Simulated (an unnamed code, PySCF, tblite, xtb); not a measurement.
Breaking a bond: BrNa, triplet (an excited spin state: the ground state is a singlet).

Levels of theory: GFN2-xTB, 300 K electronic temperature (tblite); FCI = full CI/cc-pVDZ, cores with 3d frozen (unnamed code); ROMP2 = MP2 on ROHF/cc-pVDZ, cores with 3d frozen (unnamed code); ROCCSD = CCSD on ROHF/cc-pVDZ, cores with 3d frozen run with the unnamed code; ROCCSD(T) = CCSD(T) on ROHF/cc-pVDZ, cores with 3d frozen run with the unnamed code; UMP2 = MP2 on UHF/cc-pVDZ, cores with 3d frozen (unnamed code); UCCSD = CCSD on UHF/cc-pVDZ, cores with 3d frozen in the unnamed code; UCCSD(T) = CCSD(T) on UHF/cc-pVDZ, cores with 3d frozen (unnamed code); ROCCSDT = unnamed code with CCSDT on ROHF/cc-pVDZ, cores with 3d frozen; ROCCSDT(Q) = CCSDT(Q)/B on ROHF/cc-pVDZ, cores with 3d frozen (unnamed code); UCCSDT = CCSDT on UHF/cc-pVDZ, cores with 3d frozen run with the unnamed code; UCCSDT(Q) = CCSDT(Q) on UHF/cc-pVDZ, cores with 3d frozen (unnamed code); UKS-PBE0 = unrestricted PBE0/cc-pVDZ (unnamed code); UKS-BLYP = unrestricted BLYP/cc-pVDZ (unnamed code); UKS-PBE = unrestricted PBE/cc-pVDZ in the unnamed code; GFN1-xTB (xtb); UKS-B3LYP/6-31G* = unrestricted B3LYP/6-31G*, spherical d in PySCF; UKS-B3LYP/LANL2DZ = unrestricted B3LYP/LANL2DZ, with its core potentials past Ne (PySCF).

Minimum and curvature come from a quartic fit to the scan points round the minimum, the wavenumber from the most abundant isotopes. The energy at the longest distance isn't given for restricted levels, nor where a curve turns over.

```json
[
 {"method": "GFN2-xTB", "R at the minimum / Å": "5.048", "force constant / mdyn Å⁻¹": "0.00679", "E(9.74 Å) − E(min) / kcal/mol": "0.7", "harmonic wavenumber / cm⁻¹": "25.4"},
 {"method": "FCI", "R at the minimum / Å": "4.456", "force constant / mdyn Å⁻¹": "0.00290", "E(9.74 Å) − E(min) / kcal/mol": "0.3", "harmonic wavenumber / cm⁻¹": "16.6"},
 {"method": "ROMP2", "R at the minimum / Å": "4.868", "force constant / mdyn Å⁻¹": "0.00193", "E(9.74 Å) − E(min) / kcal/mol": "—", "harmonic wavenumber / cm⁻¹": "13.6"},
 {"method": "ROCCSD", "R at the minimum / Å": "4.619", "force constant / mdyn Å⁻¹": "0.00233", "E(9.74 Å) − E(min) / kcal/mol": "—", "harmonic wavenumber / cm⁻¹": "14.9"},
 {"method": "ROCCSD(T)", "R at the minimum / Å": "4.490", "force constant / mdyn Å⁻¹": "0.00277", "E(9.74 Å) − E(min) / kcal/mol": "—", "harmonic wavenumber / cm⁻¹": "16.3"},
 {"method": "UMP2", "R at the minimum / Å": "4.874", "force constant / mdyn Å⁻¹": "0.00193", "E(9.74 Å) − E(min) / kcal/mol": "0.2", "harmonic wavenumber / cm⁻¹": "13.6"},
 {"method": "UCCSD", "R at the minimum / Å": "4.619", "force constant / mdyn Å⁻¹": "0.00234", "E(9.74 Å) − E(min) / kcal/mol": "0.3", "harmonic wavenumber / cm⁻¹": "14.9"},
 {"method": "UCCSD(T)", "R at the minimum / Å": "4.491", "force constant / mdyn Å⁻¹": "0.00277", "E(9.74 Å) − E(min) / kcal/mol": "0.3", "harmonic wavenumber / cm⁻¹": "16.3"},
 {"method": "ROCCSDT", "R at the minimum / Å": "4.463", "force constant / mdyn Å⁻¹": "0.00287", "E(9.74 Å) − E(min) / kcal/mol": "—", "harmonic wavenumber / cm⁻¹": "16.6"},
 {"method": "ROCCSDT(Q)", "R at the minimum / Å": "4.456", "force constant / mdyn Å⁻¹": "0.00290", "E(9.74 Å) − E(min) / kcal/mol": "—", "harmonic wavenumber / cm⁻¹": "16.6"},
 {"method": "UCCSDT", "R at the minimum / Å": "4.461", "force constant / mdyn Å⁻¹": "0.00289", "E(9.74 Å) − E(min) / kcal/mol": "0.3", "harmonic wavenumber / cm⁻¹": "16.6"},
 {"method": "UCCSDT(Q)", "R at the minimum / Å": "4.456", "force constant / mdyn Å⁻¹": "0.00291", "E(9.74 Å) − E(min) / kcal/mol": "0.3", "harmonic wavenumber / cm⁻¹": "16.6"},
 {"method": "UKS-PBE0", "R at the minimum / Å": "4.044", "force constant / mdyn Å⁻¹": "0.00814", "E(9.74 Å) − E(min) / kcal/mol": "0.6", "harmonic wavenumber / cm⁻¹": "27.9"},
 {"method": "UKS-BLYP", "R at the minimum / Å": "4.164", "force constant / mdyn Å⁻¹": "0.00548", "E(9.74 Å) − E(min) / kcal/mol": "0.4", "harmonic wavenumber / cm⁻¹": "22.9"},
 {"method": "UKS-PBE", "R at the minimum / Å": "3.773", "force constant / mdyn Å⁻¹": "0.0163", "E(9.74 Å) − E(min) / kcal/mol": "1.0", "harmonic wavenumber / cm⁻¹": "39.5"},
 {"method": "GFN1-xTB", "R at the minimum / Å": "5.019", "force constant / mdyn Å⁻¹": "0.00464", "E(9.74 Å) − E(min) / kcal/mol": "0.4", "harmonic wavenumber / cm⁻¹": "21.0"},
 {"method": "UKS-B3LYP/6-31G*", "R at the minimum / Å": "5.152", "force constant / mdyn Å⁻¹": "0.000825", "E(9.74 Å) − E(min) / kcal/mol": "0.1", "harmonic wavenumber / cm⁻¹": "8.87"},
 {"method": "UKS-B3LYP/LANL2DZ", "R at the minimum / Å": "4.891", "force constant / mdyn Å⁻¹": "0.00160", "E(9.74 Å) − E(min) / kcal/mol": "0.1", "harmonic wavenumber / cm⁻¹": "12.3"}
]
```

Dashes: restricted (ROHF-based) levels, for which the energy at the longest distance isn't given.

The well is very shallow (0.3 kcal/mol at FCI), so small differences in energy move the minimum a long way. The curves have no counterpoise correction or spin–orbit coupling, and in bases this small the superposition error can be as large as the well itself.
